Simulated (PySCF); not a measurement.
**`CC(C)(C)[AsH][SiH3]`: 4 charge schemes on one density**

Compound: C₄H₁₃AsSi.
Geometry (PBE0-D3(BJ)/def2-SVP, Å), atoms numbered from 1 in this order:
```xyz
19
C4H13AsSi angstrom
C     -0.511    1.210   -0.779
C     -0.862   -0.154   -0.199
C     -2.183   -0.650   -0.788
C     -0.961   -0.081    1.323
As     0.498   -1.587   -0.624
Si     2.520   -0.423   -0.229
H     -1.324    1.928   -0.567
H      0.410    1.623   -0.340
H     -0.377    1.169   -1.871
H     -2.140   -0.712   -1.887
H     -2.996    0.049   -0.526
H     -2.457   -1.643   -0.400
H     -1.751    0.631    1.615
H     -1.216   -1.058    1.762
H     -0.018    0.261    1.780
H      0.564   -1.316   -2.126
H      2.694    0.838   -1.015
H      3.642   -1.350   -0.573
H      2.616   -0.088    1.227
```

Density: PBE0/pcSseg-1 (PySCF); schemes: Mulliken, IAO, Hirshfeld and ESP-fitted. Geometry: PBE0-D3(BJ)/def2-SVP; no solvent, vibrations or thermal averaging. The calculation is non-relativistic, for arsenic too.

Q: Atoms with like bonding are taken together and averaged. Which atoms carry the lowest charge in the Mulliken, IAO, Hirshfeld and ESP-fitted schemes?

A: The schemes don't all agree: Mulliken C2 (-0.708); IAO C1/C3/C4 (-0.405); Hirshfeld C1/C3/C4 (-0.122); ESP-fitted C1/C3/C4 (-0.502).

Q: At which atom do the 4 schemes differ most?

A: At C2: from -0.708 (Mulliken) to +0.578 e (ESP-fitted), 1.286 e apart.

Q: For which atoms does the sign change between the 4 schemes (beyond +0.03 e in one, beyond −0.03 e in another)?

A: C2, As5 and H16.

Q: Give the atomic charges in each scheme.

A: In e; atoms taken as equivalent share a row and are averaged (×n: the atom named and its like, n in all):

| atom | environment | Mulliken | IAO | Hirshfeld | ESP-fitted |
| --- | --- | --- | --- | --- | --- |
| C1/C3/C4 | methyl carbon | -0.156 | -0.405 | -0.122 | -0.502 |
| C2 | sp3 carbon without hydrogen | -0.708 | -0.080 | -0.010 | +0.578 |
| As5 | arsenic bonded to C, Si and H | -0.134 | +0.079 | +0.078 | -0.340 |
| Si6 | SiH3 silicon | +0.363 | +0.340 | +0.223 | +0.371 |
| H7 (×9) | methyl hydrogen | +0.120 | +0.135 | +0.037 | +0.124 |
| H16 | hydrogen on As5 | +0.054 | -0.035 | -0.032 | +0.079 |
| H17/H18/H19 | Si–H hydrogen | -0.064 | -0.101 | -0.075 | -0.099 |

Mean size of the charges over all atoms: ESP-fitted 0.226 e, IAO 0.172 e, Mulliken 0.158 e, Hirshfeld 0.067 e. Each set sums to the total charge, 0, to within 0.001 e. The IAO scheme counts the electrons in orthogonalised intrinsic atomic orbitals, a minimal basis polarised so that it spans the occupied orbitals exactly. The ESP scheme fits charges at the nuclei, held to the total charge, to the electrostatic potential on points at 1.4 to 2.0 times the van der Waals radii.

Some averages cover members that differ in this geometry: C1/C3/C4, ESP-fitted -0.534 to -0.470; H7 (×9), ESP-fitted +0.099 to +0.145; H17/H18/H19, ESP-fitted -0.116 to -0.081 e.

Q: How many electrons does the Mulliken scheme count on C2?

A: Z − q = 6 − (-0.708) = 6.708.

Q: Sum the charges by element, for elements with more than one atom.

A: 
```json
{"element": "C", "atoms": "4", "Mulliken": "-1.177", "IAO": "-1.296", "Hirshfeld": "-0.375", "ESP-fitted": "-0.927"}
{"element": "H", "atoms": "13", "Mulliken": "+0.947", "IAO": "+0.877", "Hirshfeld": "+0.075", "ESP-fitted": "+0.897"}
```

Q: How closely do the schemes follow one another over all atoms?

A: Correlation coefficient and root-mean-square difference: IAO with Hirshfeld 0.92, 0.135 e; IAO with ESP-fitted 0.76, 0.186 e; Hirshfeld with ESP-fitted 0.66, 0.236 e; Mulliken with IAO 0.62, 0.184 e; Mulliken with Hirshfeld 0.56, 0.182 e; Mulliken with ESP-fitted 0.14, 0.329 e.

Timing: the PBE0/pcSseg-1 NMR shielding run behind this (19 atoms in its input) took 31 s (wall time) on one thread of Arm Neoverse V2, with a peak memory of 1.1 GiB. The host was shared, so the time is rough.
